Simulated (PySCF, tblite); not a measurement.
Isomers of C4H10ClNSi2, one GFN2-xTB conformer each. Single-point energies are computed at PBE0/pcSseg-1 (PySCF, gas phase, no added dispersion term), electronic only.

| SMILES | GFN2-xTB relative energy (kJ/mol) |
| --- | --- |
| N#C[SiH2][SiH2]CCCCl | 164.4 |
| C[Si@@H](CC#N)[SiH2]CCl | 156.5 |
| N#CC[Si@@H](Cl)CC[SiH3] | 0.0 |

Conformers: `[N:1]#[C:2][SiH2:3][SiH2:4][CH2:5][CH2:6][CH2:7][Cl:8]` with C2–Si3–Si4–C5 35°, Si3–Si4–C5–C6 178°, Si4–C5–C6–C7 -179°, C5–C6–C7–Cl8 -179°; `[CH3:1][Si@@H:2]([CH2:3][C:4]#[N:5])[SiH2:6][CH2:7][Cl:8]` with C1–Si2–C3–C4 75°, C1–Si2–Si6–C7 -143°, Si2–Si6–C7–Cl8 -53°; `[N:1]#[C:2][CH2:3][Si@@H:4]([Cl:5])[CH2:6][CH2:7][SiH3:8]` with C2–C3–Si4–Cl5 -72°, C3–Si4–C6–C7 -174°, Si4–C6–C7–Si8 179°.

**Question.** What does PBE0/pcSseg-1 give for the same structures?

**Answer.** 
| SMILES | PBE0/pcSseg-1 E (Eh) | PBE0/pcSseg-1 (kJ/mol) | GFN2-xTB (kJ/mol) | point group |
| --- | --- | --- | --- | --- |
| N#CC[Si@@H](Cl)CC[SiH3] | -1251.70555 | 0.0 | 0.0 | C1 |
| C[Si@@H](CC#N)[SiH2]CCl | -1251.66587 | 104.2 | 156.5 | C1 |
| N#C[SiH2][SiH2]CCCCl | -1251.65631 | 129.3 | 164.4 | C1 |

Both levels put the same isomer lowest; measured from each level's own lowest isomer, the values differ by up to 52.3 kJ/mol (C[Si@@H](CC#N)[SiH2]CCl: 156.5 against 104.2). As drawn, the highest has an Si–Si bond, which the lowest lacks.

**Question.** Which frontier levels, dipoles and rotational constants go with these structures?

**Answer.** 
```csv
SMILES,"HOMO (eV, PBE0/pcSseg-1)",LUMO (eV),dipole (D),"A, B, C (MHz)"
N#CC[Si@@H](Cl)CC[SiH3],-8.29,0.23,4.14,"1478, 605.0, 496.8"
C[Si@@H](CC#N)[SiH2]CCl,-8.24,-0.63,3.04,"1388, 834.3, 695.8"
N#C[SiH2][SiH2]CCCCl,-8.39,-0.92,3.32,"2491, 355.3, 318.0"
```

**Question.** What happens when harmonic zero-point energies from GFN2-xTB frequencies are added?

**Answer.** 
| SMILES | ZPE (kJ/mol) | electronic (kJ/mol) | with ZPE (kJ/mol) |
| --- | --- | --- | --- |
| N#CC[Si@@H](Cl)CC[SiH3] | 326.8 | 0.0 | 0.0 |
| C[Si@@H](CC#N)[SiH2]CCl | 327.5 | 104.2 | 104.8 |
| N#C[SiH2][SiH2]CCCCl | 327.0 | 129.3 | 129.5 |

The zero-point energies span 0.7 kJ/mol. The order is unchanged.

Wall times with 18 atoms in the input: PBE0/pcSseg-1 NMR shielding in PySCF (3 runs), 57 to 93 s each. They ran on one thread of various AMD EPYC and Arm Neoverse processors. The times give a sense of scale. The hosts were shared with other jobs.
